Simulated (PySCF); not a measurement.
F6In2, singlet, geometry from GFN2-xTB (such geometries of metal compounds can be far from the true shape) (all electrons, no relativity); REVPBE/STO-3G (PySCF).

PySCF was given this input:
```python
from pyscf import gto, scf, dft

mol = gto.M(
    atom='''
In    1.740992   -0.014580   -0.010754
In   -1.740992    0.014580    0.010754
F     0.011009    1.318108   -0.004677
F     2.571538    0.704504    1.597160
F     2.539455   -0.747304   -1.628729
F    -0.011009   -1.318108    0.004677
F    -2.551486   -0.693206    1.633841
F    -2.559506    0.736007   -1.602272
''',
    basis='sto-3g',
    charge=0,
    spin=0,
    verbose=4,
)

mf = dft.RKS(mol)
mf.xc = 'revpbe'
mf.kernel()
```

Q: Predict the main parts of the log of this PySCF run.

A: 
```
PySCF version 2.14.0

[INPUT] verbose = 4
[INPUT] num. atoms = 8
[INPUT] num. electrons = 152
[INPUT] charge = 0
[INPUT] spin (= nelec alpha-beta = 2S) = 0
[INPUT] symmetry False subgroup None
[INPUT] Mole.unit = angstrom
[INPUT] Symbol           X                Y                Z      unit          X                Y                Z       unit  Magmom
[INPUT]  1 In     1.740992000000  -0.014580000000  -0.010754000000 AA    3.289998065059  -0.027552206896  -0.020322114744 Bohr   0.0
[INPUT]  2 In    -1.740992000000   0.014580000000   0.010754000000 AA   -3.289998065059   0.027552206896   0.020322114744 Bohr   0.0
[INPUT]  3 F      0.011009000000   1.318108000000  -0.004677000000 AA    0.020803994905   2.490863122598  -0.008838249085 Bohr   0.0
[INPUT]  4 F      2.571538000000   0.704504000000   1.597160000000 AA    4.859502538912   1.331319613661   3.018194977110 Bohr   0.0
[INPUT]  5 F      2.539455000000  -0.747304000000  -1.628729000000 AA    4.798874455657  -1.412199891792  -3.077851741137 Bohr   0.0
[INPUT]  6 F     -0.011009000000  -1.318108000000   0.004677000000 AA   -0.020803994905  -2.490863122598   0.008838249085 Bohr   0.0
[INPUT]  7 F     -2.551486000000  -0.693206000000   1.633841000000 AA   -4.821609750662  -1.309969487905   3.087512021086 Bohr   0.0
[INPUT]  8 F     -2.559506000000   0.736007000000  -1.602272000000 AA   -4.836765354181   1.390851655763  -3.027855257059 Bohr   0.0

nuclear repulsion = 1646.03033449621
number of shells = 40
number of NR pGTOs = 252
number of NR cGTOs = 84
basis = sto-3g
ecp = {}

******** <class 'pyscf.dft.rks.RKS'> ********
method = RKS
initial guess = minao
damping factor = 0
level_shift factor = 0
DIIS = <class 'pyscf.scf.diis.CDIIS'>
diis_start_cycle = 1
diis_space = 8
diis_damp = 0
SCF conv_tol = 1e-09
SCF conv_tol_grad = None
SCF max_cycles = 50
direct_scf = True
direct_scf_tol = 1e-13
XC library pyscf.dft.libxc version 7.1.2
    S. Lehtola, C. Steigemann, M. J. T. Oliveira, and M. A. L. Marques,  SoftwareX 7, 1–5 (2018)
XC functionals = revpbe
    Y. Zhang and W. Yang,  Phys. Rev. Lett. 80, 890 (1998)
    J. P. Perdew, K. Burke, and M. Ernzerhof,  Phys. Rev. Lett. 77, 3865 (1996)
    J. P. Perdew, K. Burke, and M. Ernzerhof,  Phys. Rev. Lett. 78, 1396 (1997)
radial grids:
    Treutler-Ahlrichs [JCP 102, 346 (1995); DOI:10.1063/1.469408] (M4) radial grids

becke partition: Becke, JCP 88, 2547 (1988); DOI:10.1063/1.454033
pruning grids: <function nwchem_prune>
grids dens level: 3
symmetrized grids: False
atomic radii adjust function: <function treutler_atomic_radii_adjust>
small_rho_cutoff = 0
Set gradient conv threshold to 3.16228e-05
Initial guess from minao.
tot grids = 129320
init E= -11929.5344819045
  HOMO = -0.834333911111421  LUMO = -0.680897427971251  gap/eV = 4.17522
cycle= 1 E= -11959.234249779  delta_E= -29.7  |g|= 0.564  |ddm|= 3.77
  HOMO = 0.0117235332399099  LUMO = 0.123086686504355  gap/eV = 3.03035
cycle= 2 E= -11959.1297947857  delta_E= 0.104  |g|= 0.773  |ddm|= 2.41
  HOMO = -0.0510287205263903  LUMO = 0.0830926692823212  gap/eV = 3.64963
cycle= 3 E= -11959.3882273221  delta_E= -0.258  |g|= 0.131  |ddm|= 1.53
  HOMO = -0.0688434667802558  LUMO = 0.0719783567917087  gap/eV = 3.83196
cycle= 4 E= -11959.3965220582  delta_E= -0.00829  |g|= 0.0261  |ddm|= 0.367
  HOMO = -0.065605269745521  LUMO = 0.0724678458648275  gap/eV = 3.75716
cycle= 5 E= -11959.3966105384  delta_E= -8.85e-05  |g|= 0.0237  |ddm|= 0.0814
  HOMO = -0.0664390569577293  LUMO = 0.0728728048780355  gap/eV = 3.79087
cycle= 6 E= -11959.3968569829  delta_E= -0.000246  |g|= 0.000689  |ddm|= 0.0402
  HOMO = -0.0664795865711965  LUMO = 0.0728347485644711  gap/eV = 3.79094
cycle= 7 E= -11959.3968572359  delta_E= -2.53e-07  |g|= 4.3e-05  |ddm|= 0.00146
  HOMO = -0.0664815538759999  LUMO = 0.072834698568358  gap/eV = 3.79099
cycle= 8 E= -11959.3968572347  delta_E= 1.21e-09  |g|= 6.94e-05  |ddm|= 0.000177
  HOMO = -0.0664816993522139  LUMO = 0.0728347399116785  gap/eV = 3.79099
cycle= 9 E= -11959.3968572368  delta_E= -2.14e-09  |g|= 1.32e-06  |ddm|= 0.00012
  HOMO = -0.0664815866063104  LUMO = 0.0728348606679911  gap/eV = 3.79099
cycle= 10 E= -11959.3968572369  delta_E= -3.64e-11  |g|= 1.58e-06  |ddm|= 5.27e-06
  HOMO = -0.0664815787992915  LUMO = 0.0728349024997965  gap/eV = 3.79099
Extra cycle  E= -11959.3968572368  delta_E= 3.27e-11  |g|= 4.97e-06  |ddm|= 1.13e-05
converged SCF energy = -11959.3968572368
```
